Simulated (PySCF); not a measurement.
Cost against size for one kind of job: GIAO PBE0/pcSseg-1 NMR shielding, non-relativistic, gas phase in PySCF 2.14.0, density-fitted response routines; work: shieldings, ring-centre shieldings, charges and field gradients. Hardware: one thread of an Arm Neoverse V2, shared host. The host was shared with other jobs, so the times are rough.

```csv
species (SMILES),atoms,electrons,basis functions,SCF cycles,wall time
Fc1ccco1,9,44,117,14,6.9 s
Cc1occ(C(F)(F)F)p1,14,84,197,15,31 s
Cc1pcc(C(F)(F)F)s1,14,92,204,15,27 s
C=C1CCBC[Si@@H]1[SiH3],21,76,215,13,?
[SiH3]N[SiH2]c1ccccc1,20,82,222,14,48 s
N#Cc1cccc2ccccc12,19,80,239,15,47 s
```

Estimate the withheld figures.

`C=C1CCBC[Si@@H]1[SiH3]`: 41 s.

With all rows, how does the wall time grow with the number of basis functions N?

A straight line through log(time) against log(N) has slope 2.8 between N = 117 and 239, and the rows scatter about it by a factor of about 1.1 (standard error of the fit). This is a fit to these rows, whose iteration counts differ, not the method's formal scaling.
